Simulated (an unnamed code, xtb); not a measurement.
**C5H9Al: which of two structures lies lower**

We compare I, `C[C@@H]1C=[CH][AlH][CH2]1`, a singlet, with II, a singlet given by its coordinates. Both are isolated molecules in the gas phase, relaxed with PBE-D3(BJ)/def2-SVP; the shapes shown needn't be the lowest conformers.

I (Å):

```yaml
atoms:
  - { symbol: C, position_ang: [0.0835, 2.2255, -0.9778] }
  - { symbol: C, position_ang: [-0.6421, 0.9714, -0.4594] }
  - { symbol: C, position_ang: [-1.0704, 1.1563, 0.9925] }
  - { symbol: C, position_ang: [-0.8822, 0.2148, 1.9587] }
  - { symbol: C, position_ang: [0.1653, -0.3387, -0.6733] }
  - { symbol: Al, position_ang: [-0.0061, -1.2673, 1.0626] }
  - { symbol: H, position_ang: [-0.5247, 3.1432, -0.8339] }
  - { symbol: H, position_ang: [1.0435, 2.3713, -0.4388] }
  - { symbol: H, position_ang: [0.3110, 2.1316, -2.0586] }
  - { symbol: H, position_ang: [-1.5934, 0.8891, -1.0387] }
  - { symbol: H, position_ang: [-1.5672, 2.1253, 1.2116] }
  - { symbol: H, position_ang: [-1.2374, 0.4271, 2.9803] }
  - { symbol: H, position_ang: [0.4496, -2.7231, 1.5544] }
  - { symbol: H, position_ang: [1.2413, -0.0981, -0.8384] }
  - { symbol: H, position_ang: [-0.1527, -0.8853, -1.5844] }
```

II (Å):

```xyz
15

C    -0.8877    1.2846   -1.7234
C    -0.2353    0.9906   -0.3990
C    -0.8399    1.3338    0.8137
C    -0.2547    0.8821    2.1053
C     1.0066    0.1651   -0.3485
Al   -0.1736   -0.7823    0.9819
H    -0.2973    2.0377   -2.2878
H    -1.9184    1.6725   -1.6012
H    -0.9275    0.3761   -2.3601
H    -1.8397    1.8013    0.7904
H     0.7698    1.2391    2.3292
H    -0.9214    1.0018    2.9755
H    -1.2376   -1.9507    0.7635
H     1.3140   -0.2540   -1.3221
H     1.8658    0.6104    0.1895
```

Close contacts (Å): C1–C2 1.51, C2–C3 1.40, C2–C5 1.49, C3–C4 1.49, C3–Al6 2.22, C4–Al6 2.01, C5–Al6 2.02, C1–H7 1.11, C1–H8 1.11, C1–H9 1.11, C3–H10 1.10, C4–H11 1.11, C4–H12 1.10, C5–H14 1.10, C5–H15 1.11, Al6–H13 1.60.

**Question.** Estimate E(II) − E(I) at the level CCSD(T)/def2-SVP + ΔMP2/def2-TZVPP.

**Answer.** Too close to call at this level: CCSD(T)/def2-SVP + ΔMP2/def2-TZVPP gives E(II) − E(I) = −2.18 kJ/mol.

How the difference moves with the method:

```tsv
level	geometry	E(II) − E(I) (kJ/mol)	departure from the last row (kJ/mol)	job, with rough time for the two
PBE-D3(BJ)/def2-SVP	PBE-D3(BJ)/def2-SVP	−19.71	−17.52	optimisation, 29 s
HF/def2-SVP	PBE-D3(BJ)/def2-SVP	+28.58	+30.76	part of the CCSD(T) run
MP2/def2-SVP	PBE-D3(BJ)/def2-SVP	−7.81	−5.63	part of the CCSD(T) run
CCSD(T)/def2-SVP	PBE-D3(BJ)/def2-SVP	+1.49	+3.67	single point
CCSD(T)/def2-SVP + ΔMP2/def2-TZVPP	PBE-D3(BJ)/def2-SVP	−2.18		single point, 26 s
```

The largest departure from CCSD(T)/def2-SVP + ΔMP2/def2-TZVPP is that of HF/def2-SVP, 30.76 kJ/mol. Levels run at GFN2-xTB geometries aren't shown. The last row adds to CCSD(T) the change of the MP2 difference between the two basis sets, here −3.67 kJ/mol.

With thermal terms from frequencies at re-optimised GFN2-xTB minima (ideal gas, soft modes damped towards free rotors, one conformer each, 298.15 K, 1 atm): on the last row, ΔE + ΔZPE = −6.79, ΔH = −5.78, ΔG = −7.70 kJ/mol.

The correlated steps freeze 10 core orbitals. Mirror images aren't counted in ΔG. Codes used: unnamed code, xtb 6.7.1; the last row on 4 threads of Intel(R) Xeon(R) Platinum 8375C CPU @ 2.90GHz (Ice Lake) on a shared host.
